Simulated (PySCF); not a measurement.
C7H12.
SMILES: `C/C=C(\C)C1CC1`

The closed-shell SCF was solved with PySCF and density fitting under several settings on one GFN2-xTB geometry (grid level 2 and gas phase unless stated).

```json
{"settings": "PBE0/pcSseg-1", "basis functions": "179", "SCF cycles": "14", "E (Eh)": "-273.5459", "HOMO (eV)": "-6.26", "LUMO (eV)": "0.68", "dipole (D)": "0.30"}
{"settings": "PBE0/def2-SVPD", "basis functions": "236", "SCF cycles": "13", "E (Eh)": "-273.4022", "HOMO (eV)": "-6.27", "LUMO (eV)": "0.61", "dipole (D)": "0.29"}
```

Q: Estimate the rows for these settings: (1) WP04/STO-3G; (2) B97-D/pcSseg-0, start guess sap, energy threshold 1e-06 Eh.

A: 
| settings | basis functions | SCF cycles | E (Eh) | HOMO (eV) | LUMO (eV) | dipole (D) |
| --- | --- | --- | --- | --- | --- | --- |
| WP04/STO-3G | 47 | 12 | -277.7783 | -6.49 | 0.46 | 0.18 |
| B97-D/pcSseg-0, start guess sap, energy threshold 1e-06 Eh | 87 | 12 | -273.0970 | -5.20 | -0.11 | 0.26 |

Q: Over all rows, what range does the HOMO–LUMO gap span?

A: From 5.09 eV (B97-D/pcSseg-0, start guess sap, energy threshold 1e-06 Eh) to 6.95 eV (WP04/STO-3G). The functional of the narrowest has no exact exchange, that of the widest 12 % exact exchange.

Q: Compare two rows with the functional PBE0: PBE0/pcSseg-1 and PBE0/def2-SVPD. Which energy is lower, and by how much?

A: PBE0/pcSseg-1 (179 functions) lies 0.1437 Eh or 90 kcal/mol below PBE0/def2-SVPD (236 functions). The smaller set gives the lower energy; the two sets aren't nested, so the variational bound doesn't order them by size.

B97-D ran without the empirical dispersion term, which would shift the total energy alone. Cycle counts include a coarse-grid stage where the run had one. WP04 was designed for NMR shieldings or shifts; total energies of different functionals aren't comparable.

Shape of the structure used: `[CH3:1]/[CH:2]=[C:3](\[CH3:4])[CH:5]1[CH2:6][CH2:7]1`: C2–C3–C5–C6 37°.

One conformer stands for the species.

Wall times with 19 atoms in the input: WP04/STO-3G NMR shielding, 5.6 s; B97-D/pcSseg-0 NMR shielding, 14 s; PBE0/pcSseg-1 NMR shielding, 23 s; TDDFT PBE0/def2-SVPD, 38 s. They ran on one thread of Arm Neoverse V1. Each time covers all that its run computed. The hosts were shared with other jobs.
